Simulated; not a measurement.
All-electron atom: No IV in [Rn] 5f13. All-electron calculation, scalar-relativistic Kohn-Sham, PBEsol, spin-polarised, spherical densities, finite nucleus; open shells are filled with parallel spins first (spin-orbit coupling, left out, can overturn this in heavy ions); Fermi nuclear charge, rms radius 5.9 fm (estimated from 0.836 A^(1/3) + 0.57 fm). Program: a radial shooting solver on a logarithmic mesh with Libxc functionals.

Local quantities along the radius. ELF = 1/(1 + alpha^2) is the electron localisation function; alpha = (tau - tau_W)/tau_unif compares the Pauli kinetic energy density with that of the uniform gas (summed over spins); r v_xc is r times the local exchange-correlation potential of spin up (hartree bohr); 4 pi r^2 rho is in e/bohr; -r V(r) is the screened charge that the Kohn-Sham potential of spin up presents (atomic units). tau is taken from the large components.

r (bohr)     ELF    alpha   r v_xc  4 pi r^2 rho  -r V(r)
0.0007808  1.000  0.01680  -0.1508         29.04    101.4
0.001067   1.000  0.02024  -0.1770         41.74    101.2
0.001457   0.999  0.02543  -0.2104         58.56    100.9
0.001991   0.999  0.03374  -0.2512         79.60    100.5
0.00272    0.998  0.04803  -0.2985         103.8    99.90
0.003716   0.994  0.07486  -0.3503         127.9    99.15
0.005076   0.983   0.1307  -0.4026         146.5    98.16
0.006935   0.937   0.2595  -0.4491         153.2    96.86
0.009474   0.756   0.5687  -0.4837         145.8    95.17
0.01294    0.434    1.142  -0.5093         133.6    93.01
0.01768    0.345    1.377  -0.5610         137.7    90.27
0.02416    0.562   0.8824  -0.6876         170.4    86.87
0.03274    0.743   0.5876  -0.8200         204.1    82.78
0.04473    0.644   0.7439  -0.8870         195.0    77.69
0.0611     0.359    1.335  -0.9023         164.8    71.64
0.08348    0.526   0.9485   -1.071         185.7    64.70
0.114      0.694   0.6643   -1.233         198.1    56.93
0.1558     0.376    1.289   -1.185         142.2    48.53
0.2128     0.513   0.9739   -1.355         143.7    39.91
0.2908     0.701   0.6527   -1.507         137.9    31.54
0.3972     0.335    1.409   -1.286         69.82    24.00
0.5427     0.528   0.9450   -1.381         55.70    17.48
0.7414     0.595   0.8245   -1.457         45.56    11.95
1.013      0.456    1.093   -1.349         25.91    7.928
1.373      0.525   0.9519   -1.246         13.97    5.560
1.875      0.433    1.145   -1.000         5.032    4.295
2.562      0.110    2.837  -0.5926        0.8811    3.627
3.5        0.004    15.76  -0.3841       0.06075    3.386
4.782      0.000    227.6  -0.1376      0.001258    3.138

On this mesh the ELF has minima near r = 0.018, 0.061, 0.18, 0.46, 1.0 bohr, which separate the shells, and maxima near 0.033 (0.74), 0.11 (0.69), 0.29 (0.70), 0.63 (0.64), 1.4 (0.52).

Self-consistent cycle (total energy in hartree, residual of the potential): 1: -36495.87252, 3e+01; 2: -36527.97008, 1e+01; 3: -36532.15450, 2e+00; 4: -36530.90530, 2e+00; 5: -36531.47788, 4e-01; 6: -36531.51808, 8e-02; 7: -36531.52066, 5e-03; 8: -36531.52073, 6e-03; 9: -36531.52079, 6e-04; 10: -36531.52079, 4e-04; 11: -36531.52079, 2e-04; 12: -36531.52079, 8e-06; 13: -36531.52079, 7e-08; 14: -36531.52079, 2e-08; 15: -36531.52079, 7e-09.

Run time: the run behind this needed 0.4 s of wall time on one thread (processor not recorded).
